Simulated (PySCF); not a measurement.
Compound: C4H3F3N2S.
SMILES: `Nc1nc(C(F)(F)F)cs1`

Computed with PySCF, PBE0-D3(BJ)/def2-SVP geometry optimisation, gas phase.

Masses are those of the commonest isotopes; rigid-rotor values at the optimised geometry. 

(1) What are A, B and C (MHz)?

(2) Classify the top.

(3) What does the inertial defect say?

(4) Give the other two planar moments, Paa and Pbb, and the rms extents of the mass along the axes.

(5) Give the coordinates in the principal-axis frame, origin at the centre of mass.

(6) Which types of transition are allowed, and where do some lines up to J = 4 fall?

Answers

(1) Ia = 212.46, Ib = 678.51, Ic = 803.06 u·Å²; 505379 MHz·u·Å²/I gives A = 2379, B = 744.8, C = 629.3 MHz.

(2) An asymmetric top: κ = (2 × 744.8 − 2379 − 629.3)/(2379 − 629.3) = -0.87.

(3) Not planar: Δ = Ic − Ia − Ib = -87.91 u·Å². For a rigid frame Δ = −2 Σ m c², so Σ m c² = 43.96 u·Å² lies off the ab plane: 0.10 from hydrogen and 43.86 from heavier atoms. The atom farthest from that plane is 1.09 Å away.

(4) Paa = Σ m a² = (Ib + Ic − Ia)/2 = 634.55 and Pbb = Σ m b² = (Ia + Ic − Ib)/2 = 168.51 u·Å². With the mass M = 168.00 u, the rms extents √(P/M) along a, b and c are 1.94, 1.00, 0.51 Å.

(5) The sense of each axis is arbitrary; atoms in the order of the calculation.
| atom | mass (u) | a (Å) | b (Å) | c (Å) |
| --- | --- | --- | --- | --- |
| N1 | 14.003 | 2.868 | -1.506 | 0.038 |
| C2 | 12.000 | 1.829 | -0.632 | -0.006 |
| N3 | 14.003 | 0.578 | -0.984 | -0.005 |
| C4 | 12.000 | -0.226 | 0.117 | 0.002 |
| C5 | 12.000 | -1.712 | -0.080 | 0.001 |
| F6 | 18.998 | -2.113 | -0.791 | 1.054 |
| F7 | 18.998 | -2.122 | -0.724 | -1.093 |
| F8 | 18.998 | -2.346 | 1.098 | 0.039 |
| C9 | 12.000 | 0.385 | 1.334 | -0.001 |
| S10 | 31.972 | 2.098 | 1.104 | 0.001 |
| H11 | 1.008 | 2.624 | -2.473 | -0.131 |
| H12 | 1.008 | 3.779 | -1.207 | -0.279 |
| H13 | 1.008 | -0.066 | 2.324 | -0.006 |

(6) The dipole components are |μa| = 4.37 D, |μb| = 0.22 D, |μc| = 0.73 D. Intensities carry the squares of the components, which stand as 1.00 : 0.00 : 0.03 (a : b : c). Some lines, for components of 0.1 D or more:

```json
{"type": "a", "branch": "Q", "J(Ka,Kc)": "2(1,1) ← 2(1,2)", "MHz": "347", "lower level (cm⁻¹)": "0.188"}
{"type": "b", "branch": "R", "J(Ka,Kc)": "4(1,3) ← 3(2,2)", "MHz": "983", "lower level (cm⁻¹)": "0.501"}
{"type": "a", "branch": "R", "J(Ka,Kc)": "1(0,1) ← 0(0,0)", "MHz": "1374", "lower level (cm⁻¹)": "0.000"}
{"type": "b", "branch": "R", "J(Ka,Kc)": "4(0,4) ← 3(1,3)", "MHz": "4068", "lower level (cm⁻¹)": "0.320"}
{"type": "a", "branch": "R", "J(Ka,Kc)": "3(0,3) ← 2(0,2)", "MHz": "4099", "lower level (cm⁻¹)": "0.137"}
{"type": "a", "branch": "R", "J(Ka,Kc)": "3(1,2) ← 2(1,1)", "MHz": "4292", "lower level (cm⁻¹)": "0.200"}
{"type": "c", "branch": "Q", "J(Ka,Kc)": "4(2,3) ← 4(1,3)", "MHz": "4509", "lower level (cm⁻¹)": "0.534"}
{"type": "c", "branch": "Q", "J(Ka,Kc)": "3(2,2) ← 3(1,2)", "MHz": "4732", "lower level (cm⁻¹)": "0.343"}
{"type": "b", "branch": "Q", "J(Ka,Kc)": "2(2,1) ← 2(1,2)", "MHz": "5248", "lower level (cm⁻¹)": "0.188"}
{"type": "b", "branch": "Q", "J(Ka,Kc)": "3(2,2) ← 3(1,3)", "MHz": "5425", "lower level (cm⁻¹)": "0.320"}
{"type": "b", "branch": "Q", "J(Ka,Kc)": "4(2,3) ← 4(1,4)", "MHz": "5663", "lower level (cm⁻¹)": "0.495"}
{"type": "c", "branch": "R", "J(Ka,Kc)": "2(2,1) ← 1(1,1)", "MHz": "7881", "lower level (cm⁻¹)": "0.100"}
{"type": "c", "branch": "Q", "J(Ka,Kc)": "4(3,2) ← 4(2,2)", "MHz": "8390", "lower level (cm⁻¹)": "0.687"}
{"type": "b", "branch": "Q", "J(Ka,Kc)": "4(3,2) ← 4(2,3)", "MHz": "8477", "lower level (cm⁻¹)": "0.684"}
{"type": "c", "branch": "R", "J(Ka,Kc)": "3(2,1) ← 2(1,1)", "MHz": "9053", "lower level (cm⁻¹)": "0.200"}
{"type": "c", "branch": "R", "J(Ka,Kc)": "4(2,2) ← 3(1,2)", "MHz": "10312", "lower level (cm⁻¹)": "0.343"}
{"type": "b", "branch": "R", "J(Ka,Kc)": "4(2,2) ← 3(1,3)", "MHz": "11005", "lower level (cm⁻¹)": "0.320"}
{"type": "b", "branch": "Q", "J(Ka,Kc)": "4(4,1) ← 4(3,2)", "MHz": "11831", "lower level (cm⁻¹)": "0.967"}
{"type": "b", "branch": "R", "J(Ka,Kc)": "4(3,2) ← 3(2,1)", "MHz": "13940", "lower level (cm⁻¹)": "0.502"}
{"type": "b", "branch": "R", "J(Ka,Kc)": "4(4,1) ← 3(3,0)", "MHz": "17339", "lower level (cm⁻¹)": "0.783"}
```

Stationary, but not proved a minimum. No vibrational averaging or centrifugal distortion is included, and the geometry carries the error of its method. A rigid rotor knows nothing of inversion at nitrogen, which can split or shift real lines. Quadrupole hyperfine structure (14N) is left out.

Conformer computed: `[NH2:1][c:2]1[n:3][c:4]([C:5]([F:6])([F:7])[F:8])[cH:9][s:10]1`: N3–C4–C5–F6 59°, H–N1–C2–N3 13°, H–N1–C2–N3 159°.

Timing: the PBE0-D3(BJ)/def2-SVP geometry optimisation behind this (13 atoms in its input) took 4.3 min (wall time) on one thread (processor not recorded).
